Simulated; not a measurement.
`C[Se]BCl` + `BC(O)O` → `BC(O)OBCl` + `C[SeH]`  (ligand exchange at a B–Se bond)

Program: an electronic-structure code. Geometries: PBE0-D4/def2-TZVP. ΔE: electronic, gas phase. CCSD(T)/CBS is the MP2 limit (def2-TZVPP, def2-QZVPP) plus CCSD(T) − MP2 in def2-TZVPP, frozen cores. DFT in def2-TZVPP. HSE06 is defined as in plane-wave codes. For Se outer-core shells are correlated without core-valence functions, which leaves a few kJ/mol of doubt a bond. Scalar relativity is left out up to krypton. Each species was taken in one conformer, which may not be the lowest. Close contacts that the SMILES don't draw, and that count in the energies: O···B 1.66 Å in `BC(O)O`; O···B 1.70 Å in `BC(O)OBCl`.

CCSD(T)/CBS gives -10.2 kcal/mol.

**Question.** Another level gave -12.0 kcal/mol. Which?
A. ωB97X-V/def2-TZVPP
B. HSE06/def2-TZVPP
C. PBE/def2-TZVPP
D. CCSD(T)/def2-TZVPP

**Answer.** A. ωB97X-V -12.0, PBE -7.9, HSE06 -9.5, CCSD(T)/def2-TZVPP -11.0 kcal/mol.

Largest T1 diagnostic among the species: 0.013.

In def2-TZVPP, CCSD(T) changes the Hartree–Fock value by +6.2 kcal/mol (the triples alone add +1.2 kcal/mol) and MP2 changes it by +7.5 kcal/mol. From PBE to PBE0 (25 % exact exchange), in def2-TZVPP and without D4, ΔE moves by −1.6 kcal/mol. Leaving LDA and LC-ωPBE aside and taking each functional with its dispersion term where it has one, the values, not all of them listed here, spread over 6.5 kcal/mol, from CAM-B3LYP-D4 to revPBE-D4. LDA lies −1.2 kcal/mol from PBE without D4.

CCSD(T)/CBS has its own doubt, a few kJ/mol and more with outer-core shells, so smaller differences from it don't rank the levels.

Wall-clock times of runs on species here (6 to 11 atoms): revPBE-D4/def2-TZVPP single point (4 runs), 1.2 to 2.1 s each; PBE0-D4/def2-TZVPP single point (4 runs), 1.5 to 2.7 s each; MP2/def2-QZVPP single point (4 runs), 9.5 to 18 s each; PBE0-D4/def2-TZVP vibrational analysis (4 runs), 43 s to 1.7 min each. They ran on 2 to 4 threads of Arm Neoverse V1 (where recorded). Some hosts were shared, so the times are rough. The program was a development build.
